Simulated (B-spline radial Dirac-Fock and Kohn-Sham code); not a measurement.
**Atomic SCF run for Pa⁵⁺**

ΔSCF core binding energies without Breit or QED terms, calculated with a B-spline atomic structure program. Keys: rel is the Hamiltonian (dirac, or spin-free x2c and nr, where L3 and M5 stand for the whole 2p and 3d shells), method is hf or an exchange,correlation pair (spin-unpolarised, also for the hole states), nuc the nuclear model, radius_factor scales its radius, rmax is the box in bohr, h the logarithmic mesh step, order the B-spline order, points the quadrature points per cell, c_factor scales the speed of light, and damp, ndamp, maxit and tol steer the iteration. The run stops when the commutator error falls below 10·tol·max(1, Z/10), or the numerical noise floor, and the energy has settled to about 1e-8 Ha; the virial ratio is −V/T.

Input (task.json):

```json
{"items": [{"Z": 91, "q": 5, "cfg": [[1, 0, 2], [2, 0, 2], [2, 1, 6], [3, 0, 2], [3, 1, 6], [3, 2, 10], [4, 0, 2], [4, 1, 6], [4, 2, 10], [4, 3, 14], [5, 0, 2], [5, 1, 6], [5, 2, 10], [6, 0, 2], [6, 1, 6]], "A": 231, "rrms": 5.6995, "do": "settings", "holes": ["K", "L3", "M5"],
  "settings": [{"rel": "nr", "method": "hf", "nuc": "fermi", "radius_factor": 1.0, "rmax": 45.0, "h": 0.3, "order": 8, "points": 10, "c_factor": 1.0, "maxit": 60, "damp": 0.5, "ndamp": 3, "tol": 1e-08}]}]}
```

Command: `python xray2_run.py task.json out`

Ground-state iterations:

```
iter   energy (Ha)        error
   1   -24989.20420287  3.98e+00
   2   -24999.63290753  5.53e-01
   3   -25002.57167926  1.08e-01
   4   -25002.73903110  3.74e-02
   5   -25002.75286365  1.30e-02
   6   -25002.75497875  2.75e-03
   7   -25002.75501527  4.54e-04
   8   -25002.75501731  3.08e-05
   9   -25002.75501731  3.31e-06
  10   -25002.75501731  1.38e-07
```

The ground state converged in 10 iterations, with total energy -25002.75502 Ha, virial ratio 2.00000 and highest orbital energy -74.05 eV. ΔSCF binding energies: K (1s) 98844.7 eV, L3 (2p3/2) 16690.0 eV, M5 (3d5/2) 3614.9 eV.
